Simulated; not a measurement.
The numbers below are computed, except where a source is named.
All-electron atom: neutral lawrencium in [Rn] 5f14 7s1 7p2 (not the ground configuration).

Code: a radial shooting solver on a logarithmic mesh with Libxc functionals. Model: scalar-relativistic Kohn-Sham, PBE, spin-polarised, spherical densities, point nucleus; open shells are filled with parallel spins first (spin-orbit coupling, left out, can overturn this in heavy ions).

Energy parts (eV):
| part | energy |
|---|---|
| total | -1021762.30 |
| kinetic | 1280330.25 |
| electron-nucleus | -2659199.53 |
| Hartree | 372962.27 |
| exchange-correlation | -15855.29 |

Orbitals (lengths in bohr, moments of r in powers of bohr; <r^-3> diverges for s and p1/2; r(90%) holds 90 % of the orbital's charge):
orbital	occ.	eigenvalue (eV)	r(90%)	<r^-3>	<1/r>	<r>
1s up	1	-154355.1	0.0214	-	154.8	0.01138
1s down	1	-154355.1	0.0214	-	154.8	0.01138
2s up	1	-30204.12	0.0751	-	36.47	0.04776
2s down	1	-30204.11	0.0751	-	36.47	0.04776
2p up	3	-23830.85	0.0761	78270	27.99	0.04634
2p down	3	-23830.84	0.0761	78270	27.99	0.04634
3s up	1	-7891.421	0.182	-	13.22	0.1238
3s down	1	-7891.415	0.182	-	13.22	0.1238
3p up	3	-6168.947	0.196	19870	10.90	0.1312
3p down	3	-6168.941	0.196	19870	10.90	0.1312
3d up	5	-4950.793	0.186	1955	9.951	0.1202
3d down	5	-4950.787	0.186	1955	9.951	0.1202
4s up	1	-2140.105	0.379	-	5.788	0.2653
4s down	1	-2140.093	0.379	-	5.788	0.2653
4p up	3	-1581.491	0.420	5542	4.888	0.2917
4p down	3	-1581.477	0.420	5542	4.888	0.2917
4d up	5	-1117.150	0.444	507.6	4.401	0.3012
4d down	5	-1117.136	0.444	507.6	4.401	0.3012
4f up	7	-656.7479	0.443	117.9	4.059	0.2897
4f down	7	-656.7352	0.443	117.9	4.059	0.2897
5s up	1	-503.8471	0.752	-	2.694	0.5343
5s down	1	-503.8297	0.752	-	2.694	0.5343
5p up	3	-323.4510	0.866	1466	2.259	0.6105
5p down	3	-323.4358	0.866	1466	2.259	0.6104
5d up	5	-162.1753	1.02	113.7	1.902	0.7021
5d down	5	-162.1498	1.02	113.7	1.903	0.7020
6s up	1	-75.3338	1.66	-	1.141	1.170
6s down	1	-75.2209	1.66	-	1.142	1.169
6p up	3	-33.9959	2.18	218.3	0.8611	1.502
6p down	3	-33.7630	2.16	220.2	0.8644	1.495
5f up	7	-15.9294	1.57	14.71	1.346	0.9901
5f down	7	-15.8414	1.56	14.77	1.349	0.9864
7s up	1	-7.9976	4.75	-	0.3819	3.265
7s down	0	-6.6268	4.47	-	0.4012	3.111
7p up	2	-2.9338	6.93	15.85	0.2608	4.714

The highest occupied level is 7p up at -2.934 eV. The configuration is held as typed, so some empty levels lie below it. Summed over all electrons, <r^2> = 109.5 bohr^2, which gives a Langevin (diamagnetic) susceptibility term of -86.7 x 10^-6 cm^3/mol. Spin moment in Bohr magnetons: 3. The density falls to 0.001 e/bohr^3 at r = 5.58 bohr.

Timing: the run behind this took 0.39 s (wall time) on one thread (processor not recorded).
